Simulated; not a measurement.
Reactions of C$_{6}$H$_{15}$In (`C[CH](C)[InH][CH](C)C`).

Program: an electronic-structure code. Geometries: PBE0-D4/def2-TZVP. ΔE: electronic, gas phase. CCSD(T)/CBS is the MP2 limit (def2-TZVPP, def2-QZVPP) plus CCSD(T) − MP2 in def2-TZVPP, frozen cores. This one scheme is used for every species. DFT in def2-TZVPP. Triplets are unrestricted, without spin–orbit coupling. Elements past krypton have def2 core potentials. For Ga, In outer-core shells are correlated without core-valence functions, which leaves a few kJ/mol of doubt a bond. Scalar relativity is left out up to krypton. Each species was taken in one conformer, which may not be the lowest.

```csv
reaction,MP2/CBS(def2) (eV),ωB97X-V (eV),PBE0-D4 (eV),HF/CBS(def2) (eV)
`C[CH](C)[InH][CH](C)C` + H₂ → `C[CH2][InH][CH](C)C` + CH₄,-0.69,-0.79,-0.79,-1.02
`C[CH](C)[InH][CH](C)C` + `[CH3][In]([NH2])[Cl]` → `C[NH][In]([CH3])[Cl]` + `C[CH2][InH][CH](C)C`,0.45,0.35,0.37,0.29
`C[CH](C)[InH][CH](C)C` + `C[N](C)[Ga]([F])[SH]` → `C[CH](C)[In]([CH](C)C)[N](C)C` + `[F][GaH][SH]`,0.08,0.16,0.15,0.32
`C[CH](C)[InH][CH](C)C` + `CCOC` → `C[CH2][InH][CH](C)C` + `COC(C)C`,-0.14,-0.18,-0.16,-0.17
`C[CH](C)[InH][CH](C)C` + ethane → `C[CH2][InH][CH](C)C` + propane,-0.02,-0.08,-0.07,-0.14
`C[CH](C)[InH][CH](C)C` + `OCO` → `CC(O)O` + `C[CH2][InH][CH](C)C`,-0.24,-0.31,-0.29,-0.34
`C[CH](C)[InH][CH](C)C` + H₂ → `C[CH](C)[InH2]` + propane,-0.40,-0.67,-0.65,-1.05
`C[CH](C)[InH][CH](C)C` + `[AlH2][SH]` → `C[CH](C)[InH2]` + `C[CH](C)[AlH][SH]`,-0.08,-0.22,-0.25,-0.25
`C[CH](C)[InH][CH](C)C` → `C[CH](C)[InH2]` + propene,1.26,1.06,1.12,0.52
`C[CH](C)[InH][CH](C)C` → `[CH2]` (triplet) + `C[CH2][InH][CH](C)C`,4.63,4.54,4.41,2.86
```

Question: Give the CCSD(T)/CBS values in the same order. (Best estimate.)

Answer: Computed: -0.74, 0.41, 0.10, -0.15, -0.04, -0.27, -0.51, -0.12, 1.09, 4.48 eV.

Largest T1 diagnostic: 0.014, for `[F][GaH][SH]`.

Wall-clock times of runs on species here (2 to 30 atoms): PBE0-D4/def2-TZVPP single point (20 runs), 0.05 to 7.5 s each on 2 to 10 threads, plus one NVIDIA H100 GPU for 5 of the runs; PBE0-D4/def2-TZVP vibrational analysis (14 runs), 0.15 s to 10 min each on 2 to 4 threads. They ran on various AMD EPYC and Arm Neoverse processors (where recorded). Some hosts and some GPUs were shared, and the program was a development build.
